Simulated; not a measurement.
Breaking the In1–I4 bond in H2IIn (SMILES [InH2][I]) (multiplicity 1 held, fragments rigid). Energies count from the point at 2.700 Å.
Geometry at that point (charge 0, multiplicity 1):
```xyz
4

In    -0.7264    -1.1355     0.1996
H     -0.0696    -2.1741     1.3945
H     -2.1191    -1.2475    -0.7931
I      0.7129     1.1144    -0.1958
```

R- and RO- levels are restricted; in cc, def2 and unpolarised 6-31G sets they are followed outwards from rest. Unrestricted levels (U-) break spin symmetry where that is lower. Curves can end on different states.

Correlated levels freeze the cores. Filled d and f shells under p-block atoms count as core.

Programs: an electronic-structure code (Gaussian orbitals).  In def2 rows elements past Kr take small-core potentials, without spin–orbit coupling.

One of these levels gives 33.9 kJ/mol for the energy at R = 8.640 Å. Which one is it?
A) U-CCSD/def2-SVP
B) R-CCSD(T)/def2-SVP
C) R-MP2/def2-SVP

B, R-CCSD(T)/def2-SVP. The others give 400.7 (R-MP2/def2-SVP), 303.6 (U-CCSD/def2-SVP). The 33.9 kJ/mol is a failure of restricted CCSD(T), not the bond's true energy: this far out the closed-shell reference breaks down (T1 = 0.22), the perturbative triples overshoot and the curve turns over.

Doubts at one or more of the structures used: a restricted determinant that unrestricted orbitals would lower (R-MP2/def2-SVP, R-CCSD(T)/def2-SVP); a spin-contaminated determinant (U-CCSD/def2-SVP); other coupled-cluster roots lie near (R-CCSD(T)/def2-SVP); T1 above 0.05 (R-CCSD(T)/def2-SVP).

The program is an electronic-structure code.
